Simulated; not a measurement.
# Molecular dynamics of Y$_{12}$H$_{2}$S

Input:

```yaml
accuracy: low
crystal:
  lattice:
    - [7.3, 0.0, 0.0]
    - [3.65, 6.321985, 0.0]
    - [0.0, 0.0, 20.73415]
  atoms:
    - { symbol: "Y", position: [0.0, 0.0, 0.0482296] }
    - { symbol: "Y", position: [0.5, 0.0, 0.0482296] }
    - { symbol: "Y", position: [0.0, 0.5, 0.0482296] }
    - { symbol: "Y", position: [0.5, 0.5, 0.0482296] }
    - { symbol: "Y", position: [-0.1666667, 0.3333333, 0.1865075] }
    - { symbol: "Y", position: [0.3333333, 0.3333333, 0.1865075] }
    - { symbol: "Y", position: [-0.1666667, 0.8333333, 0.1865075] }
    - { symbol: "Y", position: [0.3333333, 0.8333333, 0.1865075] }
    - { symbol: "Y", position: [0.0, 0.0, 0.3247854] }
    - { symbol: "Y", position: [0.5, 0.0, 0.3247854] }
    - { symbol: "Y", position: [0.0, 0.5, 0.3247854] }
    - { symbol: "Y", position: [0.5, 0.5, 0.3247854] }
    - { symbol: S, position: [0.6724441, 0.1552167, 0.5399086] }
    - { symbol: H, position: [0.7497066, -0.051875, 0.5495545] }
    - { symbol: H, position: [0.8606449, 0.1404348, 0.5495545] }
basis:
  ecutwfc: 420.0
kpoints:
  mp_grid: { grid: [2, 2, 1] }
hamiltonian:
  xc: lda
scf:
  occupations: { method: fermi_dirac, width: 0.15 }
  lower_state_search: "off"
md:
  timestep: 0.5
  n_steps: 500
  ensemble: nve
  initial_velocities: zero
  seed: 244625
  initial_site_velocities:
    - { site: 12, velocity: [0.0, 0.0, -0.007525] }
    - { site: 13, velocity: [0.0, 0.0, -0.007525] }
    - { site: 14, velocity: [0.0, 0.0, -0.007525] }
  constraints: [{ sites: [0, 1, 2, 3] }]
```

Run as:

```bash
$ dft run input.yaml --threads 2 --pin off --max-ram 5120MiB --backend cpu --events-out ev --progress --plain --runs-dir out
```

It starts from an unrelaxed structure (largest force component 0.52 eV/Å).

Output, in part (step lines):

```
md step     0: t =     0.00 fs  T =    70.3 K  F+E_penalty+E_count = -45840.94989259 eV  E_kin = 0.099993 eV  conserved = -45840.84989942 eV  (11 SCF iters)
md step     1: t =     0.50 fs  T =    71.0 K  F+E_penalty+E_count = -45840.95083624 eV  E_kin = 0.100930 eV  conserved = -45840.84990607 eV  (5 SCF iters)
md step     2: t =     1.00 fs  T =    72.2 K  F+E_penalty+E_count = -45840.95255386 eV  E_kin = 0.102630 eV  conserved = -45840.84992434 eV  (5 SCF iters)
md step     3: t =     1.50 fs  T =    73.7 K  F+E_penalty+E_count = -45840.95475757 eV  E_kin = 0.104808 eV  conserved = -45840.84994928 eV  (5 SCF iters)
md step     4: t =     2.00 fs  T =    75.3 K  F+E_penalty+E_count = -45840.95705408 eV  E_kin = 0.107080 eV  conserved = -45840.84997431 eV  (5 SCF iters)
md step     5: t =     2.50 fs  T =    76.7 K  F+E_penalty+E_count = -45840.95904747 eV  E_kin = 0.109054 eV  conserved = -45840.84999315 eV  (2 SCF iters)
md step     6: t =     3.00 fs  T =    77.7 K  F+E_penalty+E_count = -45840.96043692 eV  E_kin = 0.110435 eV  conserved = -45840.85000154 eV  (3 SCF iters)
md step     7: t =     3.50 fs  T =    78.1 K  F+E_penalty+E_count = -45840.96108405 eV  E_kin = 0.111086 eV  conserved = -45840.84999816 eV  (2 SCF iters)
[... lines left out ...]
md step   500: t =   250.00 fs  T =  2296.1 K  F+E_penalty+E_count = -45844.11514882 eV  E_kin = 3.264696 eV  conserved = -45840.85045323 eV  (8 SCF iters)
```

The steps, from the saved trajectory:

| time (fs) | T (K) | potential energy less start (eV) | conserved less start (meV/atom) |
| --- | --- | --- | --- |
| 0 | 70 | 0.000 | 0.00 |
| 8 | 81 | -0.016 | 0.00 |
| 16 | 94 | -0.034 | -0.01 |
| 24 | 108 | -0.054 | 0.00 |
| 32 | 124 | -0.076 | 0.00 |
| 40 | 149 | -0.111 | 0.00 |
| 48 | 176 | -0.150 | -0.01 |
| 56 | 202 | -0.187 | 0.00 |
| 64 | 230 | -0.227 | 0.00 |
| 72 | 262 | -0.272 | 0.00 |
| 80 | 298 | -0.324 | -0.01 |
| 88 | 330 | -0.370 | -0.01 |
| 96 | 360 | -0.411 | 0.00 |
| 104 | 388 | -0.452 | 0.00 |
| 112 | 419 | -0.496 | 0.00 |
| 120 | 452 | -0.543 | 0.00 |
| 128 | 491 | -0.598 | 0.00 |
| 136 | 538 | -0.665 | 0.00 |
| 144 | 586 | -0.734 | 0.00 |
| 152 | 634 | -0.801 | 0.00 |
| 160 | 698 | -0.893 | 0.00 |
| 168 | 797 | -1.033 | 0.00 |
| 176 | 945 | -1.244 | 0.00 |
| 184 | 1505 | -2.039 | 0.02 |
| 192 | 1948 | -2.672 | -0.16 |
| 200 | 2723 | -3.773 | -0.04 |
| 208 | 2579 | -3.567 | 0.01 |
| 216 | 2737 | -3.789 | 0.10 |
| 224 | 2857 | -3.964 | -0.15 |
| 232 | 1679 | -2.288 | -0.02 |
| 240 | 2212 | -3.046 | -0.07 |
| 248 | 2302 | -3.175 | -0.07 |

The run went to its last step. The conserved energy stayed within 0.78 meV per atom of its start (net change -0.037 meV per atom), so the integration is sound. A run of 0.25 ps of so small a system gives no equilibrium averages. Limits of this set-up: coarse k mesh, slab without dipole correction, no dispersion correction for a molecule that may bind weakly, a typed lattice constant that wasn't relaxed here, low accuracy level.

Mean squared displacements from the first frame to the last: Y 0.16 Å², S 15.05 Å², H 36.20 Å².

Last frame:

```xyz
15
Lattice="7.3000 0.0000 0.0000 3.6500 6.3220 0.0000 0.0000 0.0000 20.7341" Properties=species:S:1:pos:R:3
Y 0.000 0.000 1.000
Y 3.650 0.000 1.000
Y 1.825 3.161 1.000
Y 5.475 3.161 1.000
Y 0.001 2.128 3.434
Y 3.664 2.104 3.520
Y 1.820 5.275 3.433
Y 5.439 5.226 3.445
Y 0.003 0.056 6.165
Y 3.599 -0.096 6.251
Y 1.846 3.214 6.077
Y 5.542 3.144 6.292
S 5.438 1.143 7.319
H 6.849 -3.429 8.273
H 4.991 0.761 4.516
```

Run time: 16 min on 2 threads of AMD EPYC 9R45 96-Core Processor (Zen 5) (shared host), peak memory 1.5 GiB.
